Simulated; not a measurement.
Reactions of CH$_{6}$OSSi (`O[SiH2]CS`).

Gas-phase electronic energies from the program, PBE0-D4/def2-TZVP geometries. CBS: MP2 limit from def2 TZ/QZ plus the TZ coupled-cluster correction, frozen cores. This one scheme is used for every species. Double bonds are as drawn, so ΔE can hold a change between cis and trans. Functionals use def2-TZVPP. Elements past krypton have def2 core potentials. For Mo, Sb outer-core shells are correlated without core-valence functions, which leaves a few kJ/mol of doubt a bond. Each species was taken in one conformer, which may not be the lowest. Close contacts that the SMILES don't draw, and that count in the energies: S···B 2.15 Å in `CBCS`.

```csv
reaction,ωB97M-V (kJ/mol),PBE0-D4 (kJ/mol),r2SCAN-D4 (kJ/mol),MP2/CBS(def2) (kJ/mol),CCSD(T)/CBS(def2) (kJ/mol)
`O[SiH2]CS` + `[BH2][AlH][SbH2]` → `SC[SiH2][SbH2]` + `[BH2][AlH][OH]`,-9,-7,-6,-14,-11
`O[SiH2]CS` + `CN[SiH3]` → `CN([SiH3])[SiH2]O` + CH₃SH,-68,-64,-66,-71,-69
`O[SiH2]CS` + `CC1(F)C=N1` → `O[SiH](F)CS` + `CC1C=N1`,-193,-186,-191,-210,-202
`O[SiH2]CS` + `C[O][Mo](=[S])(=[S])[N](C)C` → `CO[SiH2]CS` + `C[N](C)[Mo]([OH])(=[S])=[S]`,13,15,18,20,17
`O[SiH2]CS` + NH₃ → `NC[SiH2]O` + H₂S,37,39,40,47,41
`O[SiH2]CS` + `O[SiH2]/C=C\[SiH](O)F` → `O[SiH2]/C=C\[SiH2]O` + `O[SiH](F)CS`,11,9,9,10,10
`O[SiH2]CS` + `C=CF` → `C=C(F)[SiH2]O` + CH₃SH,8,9,7,10,8
`O[SiH2]CS` + `C#CSS` → `SC[SiH2]SS` + `C#CO`,100,92,105,114,107
`O[SiH2]CS` + `BC` → `CBCS` + silanol,-19,-26,-26,-24,-20
`O[SiH2]CS` + `C[Si](S)(Cl)C=O` → `O=C[SiH2]CS` + `C[Si](O)(S)Cl`,-15,-15,-15,-13,-14
```

Largest T1 diagnostic: 0.023, for `C[N](C)[Mo]([OH])(=[S])=[S]`.

Wall-clock times of runs on species here (3 to 17 atoms): PBE0-D4/def2-TZVPP single point (29 runs), 0.25 to 51 s each on 2 to 4 threads, plus one NVIDIA H100 GPU for 5 of the runs; PBE0-D4/def2-TZVP vibrational analysis (18 runs), 2.9 s to 4 min each on 2 to 4 threads, plus one NVIDIA H100 GPU for one of the runs. They ran on various AMD EPYC, Arm Neoverse and Intel Xeon processors (where recorded). Some hosts and some GPUs were shared, and the program was a development build.
